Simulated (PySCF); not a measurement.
## Structure elucidation problem

Molecular formula: C$_{6}$H$_{13}$AlO. Simulated spectra:

1H NMR (600 MHz, computed): δ 4.93 (br, 1H), 4.12 (q, 2H), 2.28 (m, 2H), 1.92 (m, 2H), 1.87 (m, 1H), 1.68 (m, 1H), 1.34 (t, 3H), 0.98 (m, 1H).

13C{1H} NMR (computed): δ 63.0, 27.4, 26.2 (2C), 23.7, 18.7.

Computed data (PySCF 2.14.0 with density-fitted response routines): PBE0-D3(BJ)/def2-SVP structure, shieldings: GIAO PBE0/pcSseg-1. Fast rotation and ring inversion assumed for equivalent nuclei, isolated molecule, a single conformation, non-relativistic Hamiltonian.

References, each an isolated molecule treated in the same way: 1H (31.27 ppm), 13C (184.41 ppm) against TMS.

Question: Propose a structure and justify it.

Answer: 
1. 5 carbon signals for 6 carbons: some carbons are equivalent by symmetry or fast rotation.
2. Carbon types of the structure: 1 × CH, 4 × CH2, 1 × CH3, leaving 1 H on heteroatoms.
3. δC 63.0: sp3 CH2 bonded to O; deshielded by the electronegative neighbour.
4. δC 27.4, 26.2: sp3 CH2 in a ring; a saturated carbon with 2 carbon neighbours and no heteroatom attached.
5. δC 23.7: methyl carbon; a saturated carbon with 1 carbon neighbour and no heteroatom attached.
6. δC 18.7: sp3 CH bonded to Al.
7. δH 4.12: hydrogen on an sp3 CH2 bonded to O; its carbon carries O, hence the downfield position.
8. δH 2.28, 1.92, 1.87, 1.68: hydrogen on an sp3 CH2 in a ring.
9. δH 1.34: hydrogen on a methyl carbon.

The compound is SMILES CC[O][AlH][CH]1CCC1.

The shifts were computed for this structure.

Hydrides on Al or Ga are broadened by the quadrupolar metal nucleus. Shifts are as computed. Against solution values, carbons near 30 ppm lie about +2 ppm off and those near 130 ppm about +5 ppm. Of 1211 compounds with measured shifts, 218 miss one by over three times the rms of a fit or turn the order of signals round; such compounds aren't used in these exercises. No couplings were computed; multiplicities are counted from neighbouring protons, with m where these are inequivalent, close in shift, in a saturated or five-membered ring or joined by F or P, and br s for small geminal =CH2 splittings.

Run time: the PBE0/pcSseg-1 NMR shielding run behind this (21 atoms in its input) took 38 s of wall time on one thread (processor not recorded).
